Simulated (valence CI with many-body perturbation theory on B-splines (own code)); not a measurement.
Level structure of Fl³¹⁺

Computed by relativistic CI+MBPT: five valence electrons over a frozen Dirac-Fock core [Xe] 4f14 5d10, a basis of 7 s, 7 p, 7 d, 7 f, 4 g, 2 h functions for each j, with the one-electron correlation potential Σ1, the two-electron term Σ2, the three-electron term Σ3, Breit, model QED; selected CI, second order for the rest, scaled by the run's own slope (own B-spline code, finite nucleus).

No measured spectrum was set against this ion. As an estimate, large intervals hold to a few tenths of a per cent, small ones and those within an open d or f shell to about a per cent. Among the levels kept, up to 1100 cm⁻¹ of a level comes from second order outside the variational space, and about a tenth of that is noise between levels of different J, which matters for small intervals. The start configuration was taken from a lighter ion of the sequence.

Levels 91 to 135 of 211, with energies above the lowest level, (5f5/2^5) J=5/2. "Leading %" is the weight of the configuration and term that name the level; weights of strongly mixed levels are sums over their largest components and can fall short. In the jj column 3d3/2^4 stands for four electrons in 3d with j = 3/2.

| No. | Configuration | Term | J | E (eV) | Leading % | Leading jj | g |
| --- | --- | --- | --- | --- | --- | --- | --- |
| 91 | 5f4 6s | 6I | 13/2 | 24.860 | 25 | 5f5/2^2 5f7/2^2 6s (55 %) | 1.109 |
| 92 | 5f5 | 4D° | 3/2 | 25.434 | 34 | 5f5/2^3 5f7/2^2 (71 %) | 1.081 |
| 93 | 5f4 6s | 4I | 11/2 | 25.474 | 30 | 5f5/2^2 5f7/2^2 6s (84 %) | 0.983 |
| 94 | 5f5 | 6P° | 7/2 | 25.480 | 36 | 5f5/2^3 5f7/2^2 (71 %) | 1.224 |
| 95 | 5f5 | 6H° | 13/2 | 25.633 | 21 | 5f5/2^3 5f7/2^2 (64 %) | 1.101 |
| 96 | 5f5 | 4G° | 9/2 | 25.641 | 22 | 5f5/2^3 5f7/2^2 (79 %) | 1.047 |
| 97 | 5f4 6s | 6I | 15/2 | 25.712 | 49 | 5f5/2^2 5f7/2^2 6s (82 %) | 1.108 |
| 98 | 5f4 6s | 2I | 11/2 | 25.886 | 24 | 5f5/2^3 5f7/2 6s (82 %) | 1.030 |
| 99 | 5f5 | 4I° | 11/2 | 26.061 | 28 | 5f5/2^2 5f7/2^3 (62 %) | 1.077 |
| 100 | 5f4 6s | 2G | 7/2 | 26.120 | 19 | 5f5/2^3 5f7/2 6s (80 %) | 1.102 |
| 101 | 5f4 6s | 6I | 17/2 | 26.456 | 33 | 5f5/2^2 5f7/2^2 6s (88 %) | 1.120 |
| 102 | 5f5 | 6H° | 15/2 | 26.600 | 36 | 5f5/2^2 5f7/2^3 (85 %) | 1.100 |
| 103 | 5f4 6s | 4H | 9/2 | 26.707 | 22 | 5f5/2^2 5f7/2^2 6s (58 %) | 1.074 |
| 104 | 5f5 | 4K° | 17/2 | 26.826 | 48 | 5f5/2^3 5f7/2^2 (73 %) | 1.086 |
| 105 | 5f4 6s | 2D | 3/2 | 26.887 | 21 | 5f5/2^2 5f7/2^2 6s (49 %) | 1.068 |
| 106 | 5f4 6s | 6F | 7/2 | 26.924 | 18 | 5f5/2^2 5f7/2^2 6s (90 %) | 1.018 |
| 107 | 5f4 6s | 4G | 5/2 | 26.965 | 27 | 5f5/2^2 5f7/2^2 6s (71 %) | 1.020 |
| 108 | 5f3 6s2 | 4I° | 11/2 | 27.044 | 31 | 5f5/2^3 5f7/2^2 (41 %) | 1.032 |
| 109 | 5f4 6s | 2G | 9/2 | 27.106 | 19 | 5f5/2^2 5f7/2^2 6s (50 %) | 1.040 |
| 110 | 5f4 6s | 2F | 5/2 | 27.232 | 25 | 5f5/2^3 5f7/2 6s (63 %) | 1.058 |
| 111 | 5f4 6s | 4F | 3/2 | 27.275 | 22 | 5f5/2^2 5f7/2^2 6s (59 %) | 1.007 |
| 112 | 5f4 6s | 4I | 11/2 | 27.334 | 35 | 5f5/2^2 5f7/2^2 6s (92 %) | 1.118 |
| 113 | 5f5 | 2K° | 13/2 | 27.337 | 21 | 5f5/2^2 5f7/2^3 (59 %) | 1.058 |
| 114 | 5f5 | 4F° | 5/2 | 27.446 | 33 | 5f5/2^2 5f7/2^3 (88 %) | 0.906 |
| 115 | 5f4 6s | 4I | 13/2 | 27.467 | 42 | 5f5/2^2 5f7/2^2 6s (96 %) | 0.990 |
| 116 | 5f5 | 4H° | 7/2 | 27.519 | 29 | 5f5/2^2 5f7/2^3 (84 %) | 1.036 |
| 117 | 5f5 | 2G° | 9/2 | 27.587 | 27 | 5f5/2^3 5f7/2^2 (71 %) | 1.012 |
| 118 | 5f4 6s | 4F | 9/2 | 27.610 | 22 | 5f5/2^2 5f7/2^2 6s (90 %) | 1.129 |
| 119 | 5f4 6s | 4P | 1/2 | 27.811 | 62 | 5f5/2^2 5f7/2^2 6s (94 %) | 1.692 |
| 120 | 5f4 6s | 6S | 5/2 | 27.870 | 34 | 5f5/2^2 5f7/2^2 6s (83 %) | 1.450 |
| 121 | 5f3 6s2 | 4I° | 11/2 | 27.915 | 45 | 5f5/2^2 5f7/2 6s^2 (54 %) | 1.033 |
| 122 | 5f5 | 4K° | 15/2 | 28.036 | 33 | 5f5/2^3 5f7/2^2 (55 %) | 1.080 |
| 123 | 5f5 | 4G° | 9/2 | 28.115 | 22 | 5f5/2^2 5f7/2^3 (69 %) | 1.114 |
| 124 | 5f4 6s | 4M | 15/2 | 28.123 | 33 | 5f5/2^2 5f7/2^2 6s (99 %) | 1.004 |
| 125 | 5f5 | 4D° | 5/2 | 28.446 | 29 | 5f5/2^3 5f7/2^2 (63 %) | 1.150 |
| 126 | 5f5 | 4D° | 7/2 | 28.450 | 25 | 5f5/2^3 5f7/2^2 (61 %) | 1.146 |
| 127 | 5f5 | 4K° | 17/2 | 28.493 | 36 | 5f5/2^2 5f7/2^3 (81 %) | 1.065 |
| 128 | 5f5 | 4D° | 3/2 | 28.494 | 31 | 5f5/2^2 5f7/2^3 (75 %) | 1.148 |
| 129 | 5f4 6s | 4G | 7/2 | 28.536 | 31 | 5f5/2^2 5f7/2^2 6s (91 %) | 0.987 |
| 130 | 5f4 6s | 4M | 19/2 | 28.539 | 62 | 5f5/2^2 5f7/2^2 6s (98 %) | 1.088 |
| 131 | 5f5 | 4M° | 19/2 | 28.612 | 59 | 5f5/2^2 5f7/2^3 (97 %) | 1.043 |
| 132 | 5f4 6s | 4F | 3/2 | 28.657 | 40 | 5f5/2^2 5f7/2^2 6s (95 %) | 0.508 |
| 133 | 5f4 6s | 4F | 5/2 | 28.715 | 47 | 5f5/2^2 5f7/2^2 6s (95 %) | 0.930 |
| 134 | 5f5 | 2H° | 11/2 | 28.781 | 31 | 5f5/2^3 5f7/2^2 (82 %) | 1.101 |
| 135 | 5f4 6s | 4F | 9/2 | 28.821 | 28 | 5f5/2^2 5f7/2^2 6s (87 %) | 1.166 |

Where two levels of one J and parity lie close, their mixing, g and order are uncertain.

The run behind this took 20 min on one thread of Intel Xeon at 2.3 GHz. The host was shared with other jobs.
